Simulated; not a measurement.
Calculated with an electronic-structure code (gas phase, PBE0-D4/def2-TZVP geometries, no zero-point term in ΔE). CCSD(T)/CBS adds triple-zeta CCSD(T) − MP2 to the extrapolated MP2 energy (def2 sets, frozen cores). DFT in def2-TZVPP. For Ga, Ge, Se outer-core shells are correlated without core-valence functions, which leaves a few kJ/mol of doubt a bond. Scalar relativity is left out up to krypton. Each species was taken in one conformer, which may not be the lowest.

Consider the redistribution: `C[Se][GaH2]` + `C[NH][GeH3]` → `[GaH2][SeH]` + `C[NH][GeH2][CH3]`.

```tsv
species	PBE0-D4 energy (Eh)
`C[Se][GaH2]`	-4366.97345
`C[NH][GeH3]`	-2173.72305
`[GaH2][SeH]`	-4327.69590
`C[NH][GeH2][CH3]`	-2213.01638
```

Work out ΔE.

ΔE = (-4327.69590) + (-2213.01638) − (-4366.97345) − (-2173.72305) = -0.01578 Eh = -41.4 kJ/mol. CCSD(T)/CBS gives -43.0 kJ/mol.

Largest T1 diagnostic among the species: 0.012.

From PBE to PBE0 (25 % exact exchange), in def2-TZVPP and without D4, ΔE moves by −3.2 kJ/mol. Leaving LDA and LC-ωPBE aside and taking each functional with its dispersion term where it has one, the values, not all of them listed here, spread over 8.4 kJ/mol, from r2SCAN0-D4 to BLYP-D4.

Wall times of runs on species here (5 to 13 atoms): BLYP-D4/def2-TZVPP single point (4 runs), 1.4 to 2.9 s each; PBE0-D4/def2-TZVP vibrational analysis (4 runs), 51 s to 3.3 min each. They ran on 2 to 4 threads of Arm Neoverse V1 (where recorded). Some hosts were shared, so the times are rough. The program was a development build.
